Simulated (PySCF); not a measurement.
## Ionisation energy of Po by level of theory

Po [Xe] 4f14 5d10 6s2 6p4 (3P) → Po⁺ [Xe] 4f14 5d10 6s2 6p3 (4S), as a difference of total energies. Computed with PySCF 2.14 in aug-cc-pVTZ-PP with ECP60MDF (6s5p4d2f, 55 functions), with scalar relativity through the core potential. Correlated levels: valence: 5s2 5p6 5d10 frozen. The calculations carry no spin-orbit coupling.

```
           method  ionisation energy (eV)
              UHF                   7.266
              LDA                   8.602
              PBE                   8.303
             PBE0                   8.284
           r2SCAN                   8.249
             PW91                   8.366
             BP86                   8.495
           PBEsol                   8.302
        BHandHLYP                   8.316
    MP2 (valence)                   7.899
SCS-MP2 (valence)                   7.955
```

Q: How much does correlation contribute at MP2 (valence)?

A: 7.899 − (7.266) = 0.633 eV, measured against UHF.

Spin-orbit coupling is strong in these open shells (close to jj coupling). The scalar numbers leave it out and a first-order estimate fails, so it can dominate the gap to the real levels.

Errors of the correlated levels include the incompleteness of this basis and the frozen core.

For comparison: 8.418 eV (measured; NIST Atomic Spectra Database, ionization energies).
